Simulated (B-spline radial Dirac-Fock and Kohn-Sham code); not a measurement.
No⁴⁺: non-radiative channels of the 4s vacancy

System: No⁴⁺, configuration [Rn] 5f12.

The run's input, task.json:

```json
{"items": [{
  "Z": 102,
  "q": 4,
  "cfg": [[1, 0, 2], [2, 0, 2], [2, 1, 6], [3, 0, 2], [3, 1, 6], [3, 2, 10], [4, 0, 2], [4, 1, 6], [4, 2, 10], [4, 3, 14], [5, 0, 2], [5, 1, 6], [5, 2, 10], [5, 3, 12], [6, 0, 2], [6, 1, 6]],
  "A": 259,
  "rrms": 5.8989,
  "do": ["binding", "quiet", "decay"],
  "holes": ["K", "L1", "L2", "L3", "M1", "M2", "M3", "M4", "M5", "N1", "N2", "N3", "N4", "N5", "N6", "N7"]
}]}
```

Command: `python xray_run.py task.json out`

These are calculated numbers from a B-spline atomic structure program; the model is a relativistic independent-particle model: LDA orbitals of the hole state, radiative multipoles to third order, Auger rates from the Coulomb interaction with a continuum orbital, Dirac-Fock energies. Kinetic energies are configuration averages from the vacuum level; the two-hole energies are estimated from single-hole states.

```
transition  kinetic energy (eV)  width (meV)  share (%)
   N1-N3O1                47.95          759        5.8
   N1-N2P3                121.0          235        1.8
   N1-N2O6                125.2         1080        8.3
   N1-N2O7                128.0         1180        9.1
   N1-N3O2                136.5          964        7.4
   N1-N3O3                248.9          665        5.1
   N1-N4O1                372.5          348        2.7
   N1-N3O4                380.4          536        4.1
   N1-N3O5                397.5          662        5.1
   N1-N5O1                446.6          478        3.7
   N1-N6N7                    –          335        2.6
   N1-N7N7                    –          299        2.3
   N1-N6O1                    –          418        3.2
   N1-N7O1                    –          536        4.1
   N1-N6O3                    –          317        2.4
   N1-N7O3                    –          307        2.4
```

A dash stands for an energy that rests on an unreliable hole state.

Coster-Kronig rates are the weakest part of this model and often come out 1.5 to 2.5 times too large. The listed channels hold 70 % of the non-radiative rate. Summed by principal shells, of 13.0 eV in all: NNO 75.1 %, NNP 11.1 %, NNN 8.7 %, NOO 4.2 %, NOP 0.7 %.
